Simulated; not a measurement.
The californium ion Cf4+, configuration [Xe] 4f14 5d10 5f8 6p6 7p2 (not the ground configuration).

Calculated with a radial shooting solver on a logarithmic mesh with Libxc functionals: scalar-relativistic Kohn-Sham, PBE, spin-unpolarised, spherical densities, finite nucleus; Fermi nuclear charge, rms radius 5.84 fm (estimated from 0.836 A^(1/3) + 0.57 fm).

Energy parts (hartree):
part                       energy
total                 -32903.9857
kinetic                39773.2727
electron-nucleus      -84072.6616
Hartree                11922.6358
exchange-correlation    -527.2327

Orbitals (lengths in bohr, moments of r in powers of bohr; r(90%) holds 90 % of the orbital's charge):
orbital,occ.,eigenvalue (hartree),r(90%),<r>
1s,2,-4981.412,0.0231,0.01240
2s,2,-956.6731,0.0815,0.05199
2p,6,-776.6111,0.0809,0.04935
3s,2,-248.1314,0.198,0.1343
3p,6,-198.8638,0.210,0.1400
3d,10,-160.1312,0.198,0.1278
4s,2,-67.22291,0.413,0.2889
4p,6,-51.16523,0.453,0.3139
4d,10,-36.41685,0.479,0.3246
4f,14,-21.31412,0.485,0.3155
5s,2,-17.11129,0.829,0.5889
5p,6,-11.98888,0.944,0.6655
5d,10,-6.97419,1.11,0.7669
6s,0,-4.17490,1.75,1.246
6p,6,-2.83780,2.12,1.493
5f,8,-2.34136,1.59,1.036
6d,0,-1.58722,2.87,1.982
7p,2,-1.08551,4.42,3.179
6f,0,-0.73142,4.88,3.377

The highest occupied level is 7p at -29.538 eV. The configuration is held as typed, so some empty levels lie below it. The electron density at the nucleus is 1.149e+07 e/bohr^3 (large components only). The density falls to 0.001 e/bohr^3 at r = 4.55 bohr. Summed over all electrons, <r^2> = 61.83 bohr^2, which gives a Langevin (diamagnetic) susceptibility term of -49 x 10^-6 cm^3/mol.

The run behind this took 0.24 s of wall time on one thread (processor not recorded).
